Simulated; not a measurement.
Valence configurations of Ts I (all share [Rn]). All-electron calculation, scalar-relativistic Kohn-Sham, r2SCAN, spin-unpolarised, spherical densities, finite nucleus; meta-GGA in the generalised Kohn-Sham scheme; Fermi nuclear charge, rms radius 6.13 fm (estimated from 0.836 A^(1/3) + 0.57 fm). Program: a radial shooting solver on a logarithmic mesh with Libxc functionals. Energies are relative to 5f14 6d10 7s2 7p5; eigenvalues in eV.

valence,E (eV),e(5f),e(6d),e(7p),e(7s)
5f14 6d10 7s2 7p5,0.000,-142.21,-32.058,-6.386,-25.331
5f14 6d10 7s1.5 7p5.5,9.531,-143.37,-33.027,-6.779,-25.990
5f14 6d10 7s1 7p6,19.191,-144.51,-33.969,-7.159,-26.619
5f14 6d9 7s2 7p6,26.865,-147.08,-35.405,-7.328,-27.408
5f13.5 6d10 7s2 7p5.5,69.364,-148.46,-34.523,-6.884,-26.595
5f13 6d10 7s2 7p6,141.61,-154.74,-37.001,-7.376,-27.848

A standard periodic table (an extrapolation for this element) lists [Rn] 5f14 6d10 7s2 7p5 as the ground configuration; this level of theory agrees among the configurations tried. The energies are those of spherical spin-averaged densities, not of single terms.

Timing: 6 timed runs behind this needed 0.22 to 0.26 s of wall time each (median 0.23 s), on one thread (processor not recorded).
